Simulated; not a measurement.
The numbers below are computed, except where a source is named.
Dy7+, configuration [Kr] 4d10 4f9 5s2 5p2.

Level of theory: scalar-relativistic Kohn-Sham, B86b exchange with PBE correlation, spin-polarised, spherical densities, point nucleus; open shells are filled with parallel spins first (spin-orbit coupling, left out, can overturn this in heavy ions) (a radial shooting solver on a logarithmic mesh with Libxc functionals).

Energy parts (hartree):
| part | energy |
|---|---|
| total | -12144.8220 |
| kinetic | 13105.1778 |
| electron-nucleus | -29502.8507 |
| Hartree | 4513.8585 |
| exchange-correlation | -261.0076 |

Orbitals (lengths in bohr, moments of r in powers of bohr; r(90%) holds 90 % of the orbital's charge):
orbital  occ.  eigenvalue (hartree)  r(90%)
1s up       1             -1976.069  0.0382
1s down     1             -1976.062  0.0382
2s up       1             -332.1811   0.139
2s down     1             -332.1763   0.139
2p up       3             -295.1411   0.129
2p down     3             -295.1345   0.129
3s up       1             -76.86160   0.344
3s down     1             -76.77839   0.344
3p up       3             -65.49184   0.349
3p down     3             -65.40812   0.349
3d up       5             -50.87446   0.330
3d down     5             -50.80944   0.330
4s up       1             -18.24700   0.760
4s down     1             -18.06273   0.760
4p up       3             -14.50148   0.816
4p down     3             -14.31864   0.815
4d up       5              -9.39933   0.911
4d down     5              -9.21512   0.910
4f up       7              -3.80983    1.24
4f down     2              -3.61811    1.25
5s up       1              -5.27049    1.71
5s down     1              -5.08073    1.73
5p up       2              -4.25380    1.92
5p down     0              -4.07779    1.95

The highest occupied level is 4f down at -98.454 eV. The configuration is held as typed, so some empty levels lie below it. Summed over all electrons, <r^2> = 21.75 bohr^2, which gives a Langevin (diamagnetic) susceptibility term of -17.2 x 10^-6 cm^3/mol. The density falls to 0.001 e/bohr^3 at r = 2.66 bohr.

Run time: the run behind this needed 0.31 s (wall time) on one thread (processor not recorded).
